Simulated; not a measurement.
Rn XXIV, 63 electrons, occupied as [Kr] 4d10 4f14 5s2 5p1.

Method: scalar-relativistic Kohn-Sham, r2SCAN, spin-polarised, spherical densities, finite nucleus; open shells are filled with parallel spins first (spin-orbit coupling, left out, can overturn this in heavy ions); meta-GGA in the generalised Kohn-Sham scheme; Fermi nuclear charge, rms radius 5.6915 fm; computed with a radial shooting solver on a logarithmic mesh with Libxc functionals.

Energy parts (eV):
| part | energy |
|---|---|
| total | -635122.90 |
| kinetic | 728573.60 |
| electron-nucleus | -1556657.14 |
| Hartree | 203800.66 |
| exchange-correlation | -10840.02 |

Orbitals (lengths in bohr, moments of r in powers of bohr; r(90%) holds 90 % of the orbital's charge):
orbital  occ.  eigenvalue (eV)  r(90%)
1s up       1        -99258.13  0.0277
1s down     1        -99257.71  0.0277
2s up       1        -18581.61  0.0985
2s down     1        -18581.51  0.0985
2p up       3        -15847.71  0.0947
2p down     3        -15847.46  0.0947
3s up       1        -4994.656   0.239
3s down     1        -4994.518   0.239
3p up       3        -4218.008   0.248
3p down     3        -4217.819   0.248
3d up       5        -3472.672   0.233
3d down     5        -3472.458   0.233
4s up       1        -1615.333   0.507
4s down     1        -1614.905   0.507
4p up       3        -1358.343   0.546
4p down     3        -1357.919   0.546
4d up       5        -1074.572   0.580
4d down     5        -1074.063   0.580
4f up       7        -765.9243   0.607
4f down     7        -765.3176   0.606
5s up       1        -707.2220   0.987
5s down     1        -703.3348   0.985
5p up       1        -618.3487    1.07
5p down     0        -614.3107    1.07

The highest occupied level is 5p up at -618.35 eV. For comparison, the ionisation energy in NIST's Atomic Spectra Database is 680 eV (theoretical). In exact Kohn-Sham theory the highest level is minus the ionisation energy, but local and semilocal functionals leave it too shallow, through self-interaction and a potential that decays too fast; potentials with the right tail come closer. The density falls to 0.001 e/bohr^3 at r = 1.56 bohr. Summed over all electrons, <r^2> = 7.849 bohr^2, which gives a Langevin (diamagnetic) susceptibility term of -6.22 x 10^-6 cm^3/mol. The spin density at the nucleus is -32.24 e/bohr^3 (1s -9.62, 2s 4.17, 3s 7.04, 4s 7.68, 5s -41.50). Spin moment in Bohr magnetons: 1.

The calculation behind this needed 0.22 s of wall time on one thread (processor not recorded).
